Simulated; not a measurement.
# Relaxing a trial structure of C3H7I

The starting geometry of this gas-phase triplet was optimised with GFN2-xTB as a singlet; its bonds are those of `CC(C)I`.

```json
{"atom": "C", "x (Å)": "-1.6741", "y (Å)": "2.1131", "z (Å)": "0.4869"}
{"atom": "C", "x (Å)": "-1.6993", "y (Å)": "0.6270", "z (Å)": "0.7769"}
{"atom": "C", "x (Å)": "-1.9756", "y (Å)": "-0.2004", "z (Å)": "-0.4609"}
{"atom": "I", "x (Å)": "0.2146", "y (Å)": "0.0197", "z (Å)": "1.6517"}
{"atom": "H", "x (Å)": "-0.9136", "y (Å)": "2.3512", "z (Å)": "-0.2547"}
{"atom": "H", "x (Å)": "-1.4713", "y (Å)": "2.6891", "z (Å)": "1.3874"}
{"atom": "H", "x (Å)": "-2.6438", "y (Å)": "2.4199", "z (Å)": "0.0945"}
{"atom": "H", "x (Å)": "-2.4281", "y (Å)": "0.4027", "z (Å)": "1.5561"}
{"atom": "H", "x (Å)": "-2.9517", "y (Å)": "0.0696", "z (Å)": "-0.8641"}
{"atom": "H", "x (Å)": "-1.2251", "y (Å)": "-0.0149", "z (Å)": "-1.2272"}
{"atom": "H", "x (Å)": "-1.9817", "y (Å)": "-1.2644", "z (Å)": "-0.2332"}
```

Question: Predict what it relaxes into with PBE0-D3(BJ)/def2-SVP.

Answer: It falls apart into C3H7 + I. Contacts that open: C2–I4 (2.19 → 3.72 Å).

The energy falls by 1.91 eV over 20 steps:

```
step  E − E(last) (eV)
   1             1.915
   3             0.473
   5             0.074
   7             0.025
   9             0.012
  12             0.003
  14             0.000
  16             0.000
  18             0.000
  20             0.000
```

Final geometry (Å):

```xyz
11

C    -1.7800    2.1398    0.5450
C    -2.2387    0.7349    0.6849
C    -2.0889   -0.2360   -0.4282
I     1.3463   -0.0025    1.3479
H    -0.7605    2.1987    0.1197
H    -1.7778    2.6756    1.5056
H    -2.4242    2.7208   -0.1480
H    -2.8819    0.4721    1.5306
H    -2.7800   -0.0151   -1.2687
H    -1.0731   -0.2062   -0.8653
H    -2.2908   -1.2694   -0.1103
```

No frequencies were run, so the end isn't proven a minimum. Open shells are spin-unrestricted. The triplet needn't be the ground state. Atoms past krypton carry core potentials, without spin–orbit terms. Run with an electronic-structure code, 3 min on 2 threads of Intel(R) Xeon(R) Platinum 8488C (Sapphire Rapids) (shared host).
